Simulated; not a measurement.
Values are calculated unless marked as measured or tabulated.
Species: Be2+. Configuration: 1s1 2s1 (not the ground configuration).

Level of theory: scalar-relativistic Kohn-Sham, OLYP, spin-polarised, spherical densities, finite nucleus; open shells are filled with parallel spins first; Fermi nuclear charge, rms radius 2.519 fm (a radial shooting solver on a logarithmic mesh with Libxc functionals).

Energy parts (eV):
total: -252.977
kinetic: 253.080
electron-nucleus: -523.921
Hartree: 60.408
exchange-correlation: -42.545

Orbitals (lengths in bohr, moments of r in powers of bohr; r(90%) holds 90 % of the orbital's charge):
orbital  occ.  eigenvalue (eV)    <r^4>  r(90%)   <r^2>
1s up       1        -173.6903  0.09519   0.673  0.1919
2s up       1         -30.2066    21.16    2.66   3.549
2p up       0         -26.3087    18.58    2.58   3.117

The highest occupied level is 2s up at -30.207 eV. Spin moment in Bohr magnetons: 2. The density falls to 0.001 e/bohr^3 at r = 2.96 bohr.

The run behind this took 0.06 s of wall time on one thread (processor not recorded).
